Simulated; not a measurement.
C₂H₈SSi, singlet: at the start structure of a reaction step.

Input (in.yaml):

```yaml
crystal:
  periodic: [false, false, false]
  atoms:
    - {symbol: Si, position_ang: [-0.074575, 0.238407, -0.445483]}
    - {symbol: H, position_ang: [-0.659850, 1.425976, -1.128534]}
    - {symbol: S, position_ang: [0.430487, -1.241279, -1.920987]}
    - {symbol: H, position_ang: [-0.821692, -1.371503, -2.389901]}
    - {symbol: C, position_ang: [1.539716, 0.693671, 0.369990]}
    - {symbol: C, position_ang: [-1.314480, -0.426877, 0.780396]}
    - {symbol: H, position_ang: [1.992956, -0.178525, 0.847361]}
    - {symbol: H, position_ang: [2.248883, 1.093681, -0.357534]}
    - {symbol: H, position_ang: [1.374765, 1.453988, 1.137880]}
    - {symbol: H, position_ang: [-0.915143, -1.302339, 1.297540]}
    - {symbol: H, position_ang: [-2.241762, -0.720365, 0.282982]}
    - {symbol: H, position_ang: [-1.559507, 0.335064, 1.526290]}
basis:
  gaussian: {orbitals: 6-31G}
hamiltonian: {xc: {name: B3LYP}, dispersion: d4}
```

Run by:

```bash
dft run in.yaml --threads 4 --pin off --events-out ev --progress --plain --max-ram 9574MiB
```

The run's output:

```
Functional definition: B3LYP
  name "B3LYP"
  cite "Stephens, Devlin, Chabalowski & Frisch, J. Phys. Chem. 98, 11623 (1994) doi:10.1021/j100096a001"
  cite "Becke, Phys. Rev. A 38, 3098 (1988) doi:10.1103/PhysRevA.38.3098"
  cite "Lee, Yang & Parr, Phys. Rev. B 37, 785 (1988) doi:10.1103/PhysRevB.37.785"
  cite "Vosko, Wilk & Nusair, Can. J. Phys. 58, 1200 (1980) doi:10.1139/p80-159"
  parameter a0 = 0.2
  parameter ax = 0.72
  parameter ac = 0.81
  exchange = (1 - a0 - ax)*slater_x + ax*b88_x + a0*exact_x
  correlation = (1 - ac)*vwn_rpa_c + ac*lyp_c
790 factors; integrals over basis functions are off by at most 2.8e-4 eV
mean field evaluation 1: about -20908.8349 eV, gradient 5.7e1 eV
mean field evaluation 2: about -20905.7668 eV, gradient 6.3e1 eV
mean field evaluation 4: about -20916.6365 eV, gradient 1.4e0 eV
mean field evaluation 8: about -20916.8096 eV, gradient 2.0e-2 eV
mean field evaluation 16: about -20916.8096 eV, gradient 8.9e-6 eV
mean field -20916.80963080 eV, -768.6785760091 hartree, gradient 8.9e-6 eV, S^2 0.000000; 0 other end points of the search recorded, 0 dependent functions left out
reference -20916.80986307 eV, -768.6785845448 hartree; 25, 25 occupied and 35, 35 virtual orbitals, 790 factors
Total energy: -20917.23000951 eV, -768.6940246418 hartree
```

The lines “mean field evaluation” count trial sets of orbitals through the whole run, from several starts and some on an approximate energy, so they need not fall steadily or lie above the final value.

The run took about 0.75 s on 4 CPU threads of an Arm Neoverse V1 (shared host).
